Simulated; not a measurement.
Someone proposes this structure and relaxes it. C5H12O (intended: SMILES CC(C)(C)CO), torsions set: C1-C2-C5-O6 = -120 deg, H7-C1-C2-C3 = 180 deg, C1-C2-C3-H10 = -60 deg.

```xyz
18

C     -0.4271    -0.8525    -1.2682
C      0.0372    -0.1587     0.0276
C      1.3732     0.5628    -0.2413
C      0.2393    -1.2244     1.1237
C     -1.0441     0.8595     0.4681
O     -0.5304     2.1658     0.5185
H     -1.3905    -1.3833    -1.1073
H     -0.5725    -0.1086    -2.0813
H      0.3269    -1.5959    -1.6067
H      2.1550    -0.1565    -0.5663
H      1.7304     1.0791     0.6758
H      1.2531     1.3216    -1.0446
H      0.9888    -1.9795     0.8018
H      0.6020    -0.7597     2.0656
H     -0.7158    -1.7505     1.3387
H     -1.9250     0.8109    -0.2150
H     -1.4122     0.5955     1.4832
H     -0.6883     2.5744    -0.3722
```
Charge 0, spin multiplicity 1.

Task: What does the optimisation end at, by B3LYP (VWN5)-D3(BJ)/def2-TZVP, restricted as run?

Result: After 16 energy evaluations the energy has fallen by 39.40 kJ/mol and the intended bonds are there. The end point (C1): minimum. The set torsions now read -61, -178, -57°.

Final geometry:
Bonds (Å): C1–C2 1.534, C1–H7 1.094, C1–H8 1.093, C1–H9 1.092, C2–C3 1.532, C2–C4 1.533, C2–C5 1.538, C3–H10 1.093, C3–H11 1.093, C3–H12 1.090, C4–H13 1.092, C4–H14 1.093, C4–H15 1.093, C5–O6 1.423, C5–H16 1.098, C5–H17 1.092, O6–H18 0.963; angles (°): C2–C1–H7 111.2, C2–C1–H8 111.5, C2–C1–H9 110.7, H7–C1–H8 108.4, H7–C1–H9 107.7, H8–C1–H9 107.1, C1–C2–C3 109.9, C1–C2–C4 109.5, C1–C2–C5 109.9, C3–C2–C4 110.0, C3–C2–C5 109.8, C4–C2–C5 107.7, C2–C3–H10 110.8, C2–C3–H11 110.9, C2–C3–H12 110.8, H10–C3–H11 107.9, H10–C3–H12 108.4, H11–C3–H12 107.9, C2–C4–H13 110.7, C2–C4–H14 111.1, C2–C4–H15 111.4, H13–C4–H14 107.8, H13–C4–H15 107.8, H14–C4–H15 108.0, C2–C5–O6 114.5, C2–C5–H16 109.3, C2–C5–H17 109.4, O6–C5–H16 110.5, O6–C5–H17 105.4, H16–C5–H17 107.6, C5–O6–H18 108.6.

Bonds are judged by distance (1.2 times the sum of covalent radii, 1.32 for bridging hydrogen, 1.5 where pieces are held stiffly; atoms across a flat four-ring of two O, N, S or halogen bridges, and doubly bridged s-block atoms, are not joined).
